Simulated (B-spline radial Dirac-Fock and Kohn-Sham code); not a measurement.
Hs⁺: scattering cross sections and density moments

System: hassium as Hs⁺ in the configuration 1s2 2s2 2p6 3s2 3p6 3d10 4s2 4p6 4d10 4f14 5s2 5p6 5d10 5f14 6s2 6p6 6d5 7s2 (predicted ground configuration).

The computed values come from a radial finite-basis atomic code: Dirac-Fock orbitals of the configuration average with a finite nucleus.

```
Sum of ⟨r⟩                          : 57.83 bohr
Sum of ⟨r²⟩                         : 72.24 bohr²
Sum of ⟨1/r⟩                        : 1078.4 per bohr
Langevin diamagnetic susceptibility : -57.2 × 10⁻⁶ cm³/mol
Lamb shielding (α²/3)Σ⟨1/r⟩         : 19140 ppm
```

Coherent scattering is the Thomson cross section weighted by f₀², without anomalous dispersion; incoherent scattering is Klein-Nishina weighted by S. The Lamb formula is the non-relativistic shielding expression. Electron correlation is left out.

| hν (keV) | coherent (b) | incoherent (b) | incoherent per electron (b) |
| --- | --- | --- | --- |
| 8.0478 | 3704 | 15.32 | 0.143 |
| 10 | 3110 | 18.12 | 0.169 |
| 17.4793 | 1815 | 26.33 | 0.246 |
| 20 | 1564 | 28.43 | 0.266 |
| 30 | 943.3 | 34.22 | 0.320 |
| 100 | 154.4 | 42.59 | 0.398 |
| 200 | 47.68 | 39.25 | 0.367 |
| 500 | 9.139 | 29.84 | 0.279 |

Incoherent scattering overtakes coherent scattering between 200 and 500 keV.
